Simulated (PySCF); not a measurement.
Finite-field polarisability of B (boron, neutral)

[He] 2s2 2p1, 2P determinant. Calculation: PySCF 2.14, in aug-cc-pwCVTZ (7s6p4d2f, 59 functions); no relativity, point nucleus. Frozen: 1s2. Energy changes in a uniform field (μhartree):

```tsv
axis	F (au)	HF	MP2	CCSD	CCSD(T)
x	0.0031	-98.446	-82.120	-88.663	-89.183
x	0.0062	-393.824	-329.407	-354.861	-356.921
y	0.0028	-100.555	-97.328	-96.475	-96.700
y	0.0056	-402.957	-390.122	-386.824	-387.734
```

By symmetry the remaining axis equals x.

**Question.** Derive α along x at CCSD(T) from the two fields.

**Answer.** With ΔE = −αF²/2 − γF⁴/24, α = −(16 ΔE(F) − ΔE(2F))/(6F²) = 18.56 bohr³.

**Question.** And the mean polarisability at each level?

**Answer.** The components xx, yy, zz at CCSD(T) are 18.56, 24.65, 18.56, the third axis being equal by symmetry to one of the two computed. Means: HF 22.20, MP2 19.65, CCSD 20.50, CCSD(T) 20.59 bohr³. Reference: 20.5 ± 0.1 bohr³ (recommended; Schwerdtfeger and Nagle, table of static dipole polarizabilities (2023 update)).
